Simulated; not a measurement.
Two members of one family (Series MgX2), computed with an electronic-structure code in the gas phase. The two geometries come from different levels. Binding counts from free atoms in the multiplicity of their measured ground term, without zero-point energy. A dash marks a value that wasn't run or was left out as unsound. The structures are stationary points that may keep the symmetry of their start. Remarks come from the PBE and PBE0 runs and from stability tests at other levels; not every state was tested. HOMO above LUMO (over both spins in singlets and doublets, within one spin in higher multiplets; at PBE or PBE0), or a gap under 0.15 eV within one spin, warns that the state may not be the lowest or that an electron is smeared out.

First: MgMe2 (singlet, charge 0, B3LYP-D4/def2-TZVP geometry).

Cartesian coordinates in Å:
```
Mg -0.001 0.000 -0.006
C 2.069 -0.168 -0.275
H 2.511 0.767 -0.632
H 2.323 -0.943 -1.005
H 2.579 -0.428 0.658
C -2.069 0.168 0.274
H -2.315 0.881 1.068
H -2.521 -0.790 0.551
H -2.577 0.512 -0.633
```

```tsv
level	HOMO (eV)	LUMO (eV)	gap (eV)	vertical IE (eV)	vertical triplet (eV)	binding per atom (eV)
PBE-D4/def2-TZVP	-5.28	-1.14	4.14	8.28	3.85	3.44
r2SCAN-D4/def2-TZVP	-5.49	-0.69	4.80	8.29	3.97	3.42
r2SCAN-D4/def2-TZVPD	-5.49	-0.71	4.79	–	–	3.42
PBE0-D4/def2-SVP	-6.45	-0.34	6.11	–	–	3.42
BHLYP-D4/def2-TZVP	-7.52	-0.05	7.48	–	–	3.34
```

Second: Mg(OMe)2 (singlet, charge 0, r2SCAN-D4/def2-SVP geometry).

```xyz
11

Mg    0.012   -0.006    0.004
O    -0.120    0.954    1.488
C    -0.234    1.705    2.639
H     0.633    1.561    3.318
H    -1.141    1.443    3.220
H    -0.294    2.792    2.424
O     0.140   -0.963   -1.481
C     0.230   -1.704   -2.640
H     0.991   -2.508   -2.564
H     0.512   -1.078   -3.513
H    -0.730   -2.196   -2.896
```

Problem. Estimate the same table for the second.

Solution. 
```json
{"level": "PBE-D4/def2-TZVP", "HOMO (eV)": "-5.58", "LUMO (eV)": "-1.88", "gap (eV)": "3.70", "vertical IE (eV)": "8.40", "vertical triplet (eV)": "3.72", "binding per atom (eV)": "3.84"}
{"level": "r2SCAN-D4/def2-TZVP", "HOMO (eV)": "-5.86", "LUMO (eV)": "-1.35", "gap (eV)": "4.51", "vertical IE (eV)": "8.54", "vertical triplet (eV)": "3.97", "binding per atom (eV)": "3.79"}
{"level": "r2SCAN-D4/def2-TZVPD", "HOMO (eV)": "-5.87", "LUMO (eV)": "-1.35", "gap (eV)": "4.52", "vertical IE (eV)": "–", "vertical triplet (eV)": "–", "binding per atom (eV)": "3.79"}
{"level": "PBE0-D4/def2-SVP", "HOMO (eV)": "-6.98", "LUMO (eV)": "-1.00", "gap (eV)": "5.98", "vertical IE (eV)": "–", "vertical triplet (eV)": "–", "binding per atom (eV)": "3.80"}
{"level": "BHLYP-D4/def2-TZVP", "HOMO (eV)": "-8.55", "LUMO (eV)": "-0.54", "gap (eV)": "8.01", "vertical IE (eV)": "–", "vertical triplet (eV)": "–", "binding per atom (eV)": "3.63"}
```

Remarks: gap within one spin near zero at PBE or PBE0 (+1 doublet), gap within one spin near zero at PBE or PBE0 (triplet).

Cost: 24 timed runs behind this (inputs of 9 to 11 atoms) took 0.7 to 32 s of wall time each (median 2.9 s), on 4 threads of Arm Neoverse V1 or Intel Xeon at 2.7 GHz. Of these: PBE0-D4/def2-SVP single point (2 runs, 9 to 11 atoms), 0.7 to 1 s each; BHLYP-D4/def2-TZVP single point (2 runs, 9 to 11 atoms), 1.2 to 2.1 s each; PBE0-D4/def2-TZVP single point (2 runs, 9 to 11 atoms), 1.3 to 2.9 s each; r2SCAN-D4/def2-TZVP single point (6 runs, 9 to 11 atoms), 1.6 to 32 s each; r2SCAN-D4/def2-TZVPD single point (4 runs, 9 to 11 atoms), 2.2 to 10 s each; r2SCAN-D4/def2-SVP relaxation (11 atoms), 18 s. Launch command: `dft run in.yaml --threads 4 --pin off --events-out ev --progress --plain --max-ram 3916MiB`. The times give a sense of scale, and aren't a controlled comparison. The hosts were shared with other jobs. The program was a development build.
